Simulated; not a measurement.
Results of a calculation; reference values are marked as such.
Kinetic energies: the exact non-interacting value of the Kohn-Sham orbitals and orbital-free approximations, in hartree. Species: Ti4+ [Ar]; Ag [Kr] 4d10 5s1. Code: a radial shooting solver on a logarithmic mesh with Libxc functionals. Model: non-relativistic Kohn-Sham, r2SCAN, spin-polarised, spherical densities, point nucleus; meta-GGA in the generalised Kohn-Sham scheme. Every spin shell is full or empty, so the densities are truly spherical. Functionals are evaluated on that one density, not self-consistently.

functional         Ti4+       Ag
exact           845.275  5197.89
Thomas-Fermi     787.46   4918.5
von Weizsacker   468.44   2205.3
TF + vW          1255.9   7123.8
TF + vW/9        839.50   5163.5
LC94             845.69   5202.4
APBEK            846.61   5205.4
revAPBEK         849.15   5215.0
Perdew 92        839.61   5164.0
Thakkar          842.99   5170.3
LKT              1075.0   6220.6
Ernzerhof        843.92   5178.5

Cost: of two timed runs behind this, the shorter took 0.18 s of wall time and the longer 0.36 s, on one thread (processor not recorded).
